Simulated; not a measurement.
Relaxation of SiFCl3 (start shape: square pyramidal with the centre at the apex). Method: B3LYP (VWN5)/def2-TZVP, restricted.

Input:
```yaml
crystal:
  periodic: [false, false, false]
  atoms:
    - { symbol: Si, position_ang: [0.0834, 0.0, 0.6975] }
    - { symbol: F, position_ang: [1.6403, 0.0, -0.0285] }
    - { symbol: Cl, position_ang: [0.0834, 1.9739, -0.223] }
    - { symbol: Cl, position_ang: [-1.8905, 0.0, -0.223] }
    - { symbol: Cl, position_ang: [0.0834, -1.9739, -0.223] }
basis:
  gaussian: { orbitals: def2-TZVP }
hamiltonian:
  xc: b3lyp5
magnetization:
  spin_polarized: false
relax:
  f_tol: 0.004
  max_steps: 150
  escape_saddle: false
```

Output:

```
[...]
the calculation of the forces begins
reference -48161.78519498 eV, -1769.9129606849 hartree; 37, 37 occupied and 142, 142 virtual orbitals, 1206 factors
relax step   3: F+E_penalty+E_count = -48161.78494536 eV  Δ(F+E_penalty+E_count) = -1.099e0 eV  max|allowed force component| = 3.471e0 eV/Å  Δτ_max = 0.1976 Å  (37 SCF iters, accepted)
these checks for a lower state are left out or cut short: starts, cluster_reference, orbital_swaps, neighbouring_geometries, increment
integrals: 0.12 GiB planned
1206 factors; their error is unknown
mean field: 1.00 GiB planned
mean field -48162.42524086 eV, -1769.9364819373 hartree, gradient 1.9e-5 eV, S^2 0.000000; 0 other end points of the search recorded, 0 dependent functions left out
the calculation of the forces begins
reference -48162.42548938 eV, -1769.9364910700 hartree; 37, 37 occupied and 142, 142 virtual orbitals, 1206 factors
relax step   4: F+E_penalty+E_count = -48162.42524086 eV  Δ(F+E_penalty+E_count) = -6.403e-1 eV  max|allowed force component| = 1.163e0 eV/Å  Δτ_max = 0.2000 Å  (36 SCF iters, accepted)
these checks for a lower state are left out or cut short: starts, cluster_reference, orbital_swaps, neighbouring_geometries, increment
integrals: 0.12 GiB planned
1206 factors; their error is unknown
mean field: 1.00 GiB planned
mean field evaluation 96: about -48162.6904 eV, gradient 1.9e-5 eV
mean field -48162.69035062 eV, -1769.9462245413 hartree, gradient 1.9e-5 eV, S^2 0.000000; 0 other end points of the search recorded, 0 dependent functions left out
the calculation of the forces begins
reference -48162.69060238 eV, -1769.9462337931 hartree; 37, 37 occupied and 142, 142 virtual orbitals, 1206 factors
relax step   5: F+E_penalty+E_count = -48162.69035062 eV  Δ(F+E_penalty+E_count) = -2.651e-1 eV  max|allowed force component| = 4.596e-1 eV/Å  Δτ_max = 0.2000 Å  (35 SCF iters, accepted)
these checks for a lower state are left out or cut short: starts, cluster_reference, orbital_swaps, neighbouring_geometries, increment
integrals: 0.12 GiB planned
1206 factors; their error is unknown
mean field: 1.00 GiB planned
mean field -48163.10083516 eV, -1769.9613095700 hartree, gradient 1.7e-5 eV, S^2 0.000000; 0 other end points of the search recorded, 0 dependent functions left out
the calculation of the forces begins
reference -48163.10108826 eV, -1769.9613188711 hartree; 37, 37 occupied and 142, 142 virtual orbitals, 1206 factors
relax step   6: F+E_penalty+E_count = -48163.10083516 eV  Δ(F+E_penalty+E_count) = -4.105e-1 eV  max|allowed force component| = 6.658e-1 eV/Å  Δτ_max = 0.2000 Å  (34 SCF iters, accepted)
these checks for a lower state are left out or cut short: starts, cluster_reference, orbital_swaps, neighbouring_geometries, increment
integrals: 0.12 GiB planned
1206 factors; their error is unknown
mean field: 1.00 GiB planned
mean field -48163.65547013 eV, -1769.9816920292 hartree, gradient 1.6e-5 eV, S^2 0.000000; 0 other end points of the search recorded, 0 dependent functions left out
the calculation of the forces begins
reference -48163.65572414 eV, -1769.9817013639 hartree; 37, 37 occupied and 142, 142 virtual orbitals, 1206 factors
relax step   7: F+E_penalty+E_count = -48163.65547013 eV  Δ(F+E_penalty+E_count) = -5.546e-1 eV  max|allowed force component| = 9.054e-1 eV/Å  Δτ_max = 0.2000 Å  (35 SCF iters, accepted)
these checks for a lower state are left out or cut short: starts, cluster_reference, orbital_swaps, neighbouring_geometries, increment
integrals: 0.12 GiB planned
1206 factors; their error is unknown
mean field: 1.00 GiB planned
mean field -48164.23201121 eV, -1770.0028795230 hartree, gradient 1.7e-5 eV, S^2 0.000000; 0 other end points of the search recorded, 0 dependent functions left out
the calculation of the forces begins
reference -48164.23226574 eV, -1770.0028888769 hartree; 37, 37 occupied and 142, 142 virtual orbitals, 1206 factors
relax step   8: F+E_penalty+E_count = -48164.23201121 eV  Δ(F+E_penalty+E_count) = -5.765e-1 eV  max|allowed force component| = 7.192e-1 eV/Å  Δτ_max = 0.1953 Å  (35 SCF iters, accepted)
these checks for a lower state are left out or cut short: starts, cluster_reference, orbital_swaps, neighbouring_geometries, increment
integrals: 0.12 GiB planned
1206 factors; their error is unknown
mean field: 1.00 GiB planned
mean field evaluation 128: about -48164.6057 eV, gradient 1.4e-3 eV
mean field -48164.72774598 eV, -1770.0210974399 hartree, gradient 1.4e-5 eV, S^2 0.000000; 0 other end points of the search recorded, 0 dependent functions left out
the calculation of the forces begins
reference -48164.72800079 eV, -1770.0211068037 hartree; 37, 37 occupied and 142, 142 virtual orbitals, 1206 factors
relax step   9: F+E_penalty+E_count = -48164.72774598 eV  Δ(F+E_penalty+E_count) = -4.957e-1 eV  max|allowed force component| = 6.965e-1 eV/Å  Δτ_max = 0.1949 Å  (35 SCF iters, accepted)
these checks for a lower state are left out or cut short: starts, cluster_reference, orbital_swaps, neighbouring_geometries, increment
integrals: 0.12 GiB planned
1206 factors; their error is unknown
mean field: 1.11 GiB planned
mean field -48165.06628717 eV, -1770.0335385991 hartree, gradient 1.5e-5 eV, S^2 0.000000; 0 other end points of the search recorded, 0 dependent functions left out
the calculation of the forces begins
reference -48165.06654268 eV, -1770.0335479888 hartree; 37, 37 occupied and 142, 142 virtual orbitals, 1206 factors
relax step  10: F+E_penalty+E_count = -48165.06628717 eV  Δ(F+E_penalty+E_count) = -3.385e-1 eV  max|allowed force component| = 3.201e-1 eV/Å  Δτ_max = 0.2000 Å  (34 SCF iters, accepted)
these checks for a lower state are left out or cut short: starts, cluster_reference, orbital_swaps, neighbouring_geometries, increment
integrals: 0.12 GiB planned
1206 factors; their error is unknown
mean field: 1.12 GiB planned
mean field -48165.10894044 eV, -1770.0351060779 hartree, gradient 1.0e-5 eV, S^2 0.000000; 0 other end points of the search recorded, 0 dependent functions left out
the calculation of the forces begins
reference -48165.10919591 eV, -1770.0351154663 hartree; 37, 37 occupied and 142, 142 virtual orbitals, 1206 factors
relax step  11: F+E_penalty+E_count = -48165.10894044 eV  Δ(F+E_penalty+E_count) = -4.265e-2 eV  max|allowed force component| = 6.783e-2 eV/Å  Δτ_max = 0.1143 Å  (30 SCF iters, accepted)
these checks for a lower state are left out or cut short: starts, cluster_reference, orbital_swaps, neighbouring_geometries, increment
integrals: 0.12 GiB planned
1206 factors; their error is unknown
mean field: 1.12 GiB planned
mean field -48165.11099415 eV, -1770.0351815501 hartree, gradient 1.6e-5 eV, S^2 0.000000; 0 other end points of the search recorded, 0 dependent functions left out
the calculation of the forces begins
reference -48165.11124964 eV, -1770.0351909393 hartree; 37, 37 occupied and 142, 142 virtual orbitals, 1206 factors
relax step  12: F+E_penalty+E_count = -48165.11099415 eV  Δ(F+E_penalty+E_count) = -2.054e-3 eV  max|allowed force component| = 2.249e-2 eV/Å  Δτ_max = 0.0211 Å  (30 SCF iters, accepted)
these checks for a lower state are left out or cut short: starts, cluster_reference, orbital_swaps, neighbouring_geometries, increment
integrals: 0.12 GiB planned
1206 factors; their error is unknown
mean field: 1.11 GiB planned
mean field evaluation 160: about -48164.9894 eV, gradient 1.8e-1 eV
mean field -48165.11101833 eV, -1770.0351824387 hartree, gradient 8.5e-6 eV, S^2 0.000000; 0 other end points of the search recorded, 0 dependent functions left out
the calculation of the forces begins
reference -48165.11127383 eV, -1770.0351918281 hartree; 37, 37 occupied and 142, 142 virtual orbitals, 1206 factors
relax step  13: F+E_penalty+E_count = -48165.11101833 eV  Δ(F+E_penalty+E_count) = -2.418e-5 eV  max|allowed force component| = 8.585e-4 eV/Å  Δτ_max = 0.0019 Å  (24 SCF iters, accepted)
integrals: 0.12 GiB planned
1206 factors; their error is unknown
mean field: 1.11 GiB planned
mean field -48165.11101833 eV, -1770.0351824387 hartree, gradient 8.5e-6 eV, S^2 0.000000; 1 other end points of the search recorded, 0 dependent functions left out
the calculation of the forces begins
reference -48165.11127383 eV, -1770.0351918281 hartree; 37, 37 occupied and 142, 142 virtual orbitals, 1206 factors
Total energy: -48165.11127383 eV, -1770.0351918281 hartree
Atom 0 at     0.042969     0.000000     0.047704 Å, force    -0.000859     0.000000     0.000476 eV/Å
Atom 1 at     1.099999     0.000000     1.224145 Å, force     0.000212     0.000000    -0.000315 eV/Å
Atom 2 at     0.335389     1.668327    -1.067670 Å, force     0.000442    -0.000211    -0.000208 eV/Å
Atom 3 at    -1.813746     0.000000     0.863492 Å, force    -0.000237     0.000000     0.000256 eV/Å
Atom 4 at     0.335389    -1.668327    -1.067670 Å, force     0.000442     0.000211    -0.000208 eV/Å
Dipole moment:    -0.077478    -0.000000    -0.086404 e Å
```

Vibrations at the relaxed geometry, end of the output:

```
1206 factors; their error is unknown
mean field: 1.12 GiB planned
mean field evaluation 128: about -48164.9887 eV, gradient 1.4e-1 eV
mean field -48165.11099002 eV, -1770.0351813983 hartree, gradient 2.3e-6 eV, S^2 0.000000; 0 other end points of the search recorded, 0 dependent functions left out
the calculation of the forces begins
reference -48165.11124611 eV, -1770.0351908095 hartree; 37, 37 occupied and 142, 142 virtual orbitals, 1206 factors
Total energy: -48165.11125629 eV, -1770.0351911837 hartree
Atom 0 at     0.042969     0.000000     0.047704 Å, force    -0.000644    -0.000000     0.000516 eV/Å
Atom 1 at     1.099999     0.000000     1.224145 Å, force     0.000186     0.000000    -0.000325 eV/Å
Atom 2 at     0.335389     1.668327    -1.067670 Å, force     0.000405    -0.000119    -0.000228 eV/Å
Atom 3 at    -1.813746     0.000000     0.863492 Å, force    -0.000351     0.000000     0.000266 eV/Å
Atom 4 at     0.335389    -1.668327    -1.067670 Å, force     0.000405     0.000119    -0.000228 eV/Å
Dipole moment:    -0.077480    -0.000000    -0.086408 e Å
Vibrations: 159.19 159.21 231.10 273.38 273.39 448.41 621.57 621.65 926.17 cm⁻¹, zero-point energy 0.230242 eV
```

Outcome: the intended bonds are there, in a shape that is tetrahedral; minimum. Bonds are judged by distance (1.2 times the sum of covalent radii, 1.32 for bridging hydrogen, 1.5 where pieces are held stiffly; atoms across a flat four-ring of two O, N, S or halogen bridges, and doubly bridged s-block atoms, are not joined).
